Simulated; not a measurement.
Bh III, configuration [Rn] 5f14 6d4 7s1. All-electron calculation, non-relativistic Kohn-Sham, LDA (Slater exchange, Perdew-Wang correlation), spin-polarised, spherical densities, point nucleus; open shells are filled with parallel spins first (spin-orbit coupling, left out, can overturn this in heavy ions); relativity is left out, which matters for an element this heavy. Program: a radial shooting solver on a logarithmic mesh with Libxc functionals.

Radial electron density D(r) = 4 pi r^2 rho(r):

| r (bohr) | D(r) (e/bohr) | spin D(r) |
|---|---|---|
| 0.001665 | 21.66 | 0.000546 |
| 0.001954 | 28.05 | 0.000703 |
| 0.002293 | 35.93 | 0.000895 |
| 0.002691 | 45.46 | 0.00112 |
| 0.003133 | 56.07 | 0.00137 |
| 0.003677 | 68.80 | 0.00164 |
| 0.004314 | 82.77 | 0.00192 |
| 0.005063 | 97.34 | 0.00217 |
| 0.005894 | 110.8 | 0.00232 |
| 0.006917 | 123.5 | 0.00235 |
| 0.008117 | 133.2 | 0.00216 |
| 0.009526 | 138.7 | 0.00172 |
| 0.01118 | 139.7 | 0.00104 |
| 0.01301 | 137.2 | 0.000287 |
| 0.01527 | 133.0 | -0.000293 |
| 0.01792 | 131.0 | -0.0000453 |
| 0.02103 | 135.1 | 0.00200 |
| 0.02448 | 146.9 | 0.00678 |
| 0.02873 | 166.3 | 0.0163 |
| 0.03372 | 187.5 | 0.0317 |
| 0.03957 | 202.1 | 0.0540 |
| 0.04643 | 203.7 | 0.0825 |
| 0.05405 | 194.4 | 0.112 |
| 0.06343 | 182.6 | 0.138 |
| 0.07444 | 181.0 | 0.146 |
| 0.08735 | 192.8 | 0.121 |
| 0.1017 | 205.1 | 0.0665 |
| 0.1193 | 201.7 | 0.00345 |
| 0.14 | 177.9 | -0.00883 |
| 0.1643 | 153.5 | 0.0729 |
| 0.1929 | 149.9 | 0.209 |
| 0.2245 | 160.1 | 0.270 |
| 0.2635 | 156.8 | 0.175 |
| 0.3092 | 124.0 | 0.0203 |
| 0.3628 | 82.39 | 0.0484 |
| 0.4224 | 62.33 | 0.311 |
| 0.4957 | 64.14 | 0.567 |
| 0.5817 | 67.83 | 0.472 |
| 0.6826 | 58.62 | 0.111 |
| 0.8011 | 41.75 | -0.0195 |
| 0.9326 | 28.43 | 0.412 |
| 1.094 | 20.33 | 1.33 |
| 1.284 | 15.47 | 2.26 |
| 1.507 | 11.21 | 2.75 |
| 1.755 | 7.436 | 2.73 |
| 2.059 | 4.372 | 2.32 |
| 2.416 | 2.448 | 1.75 |
| 2.836 | 1.359 | 1.18 |
| 3.327 | 0.7257 | 0.691 |
| 3.874 | 0.3573 | 0.352 |
| 4.546 | 0.1384 | 0.138 |
| 5.335 | 0.04061 | 0.0406 |
| 6.26 | 0.008499 | 0.00850 |
| 7.288 | 0.001335 | 0.00134 |
| 8.552 | 0.0001222 | 0.000122 |

D(r) has 5 maxima, at r = 0.0107, 0.0436, 0.108, 0.239, 0.568 bohr, and minima at 0.0176, 0.0698, 0.182, 0.447 bohr, inside which lie 1.87, 11.34, 31.71, 62.07 electrons.

Run time: the run behind this took 1.8 s of wall time on one thread (processor not recorded).
